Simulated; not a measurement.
The gradient vanishes at this geometry of WH6 (point group D3h).

```xyz
7

W      0.0000     0.0000     0.0000
H      1.3630     0.0000     1.0571
H     -0.6815     1.1804     1.0571
H     -0.6815    -1.1804     1.0571
H      1.3630     0.0000    -1.0571
H     -0.6815     1.1804    -1.0571
H     -0.6815    -1.1804    -1.0571
```
Charge 0, spin multiplicity 1.

Q: Minimum or saddle, according to MP2/def2-TZVP with def2 ECPs, restricted, no frozen orbitals?

A: Saddle of order 3, 1150i, 459i, 459i cm⁻¹. Modes (cm⁻¹): 1150i, 459i, 459i, 440, 440, 854, 854, 919, 1040, 2012, 2012, 2018, 2018, 2020, 2070. The lowest imaginary mode moves all six H atoms equally. Stepping along it and relaxing lowers the energy by 36.5 kcal/mol: the bonds are kept, in a shape that is six-coordinate with largest angles of 118° and 118° (that point against this one: H–W 1.66/1.70 against 1.72 Å; sorted bond angles differing by up to 29°), and the point group is then C3v (minimum). Spin–orbit coupling is left out, which matters for heavy atoms.
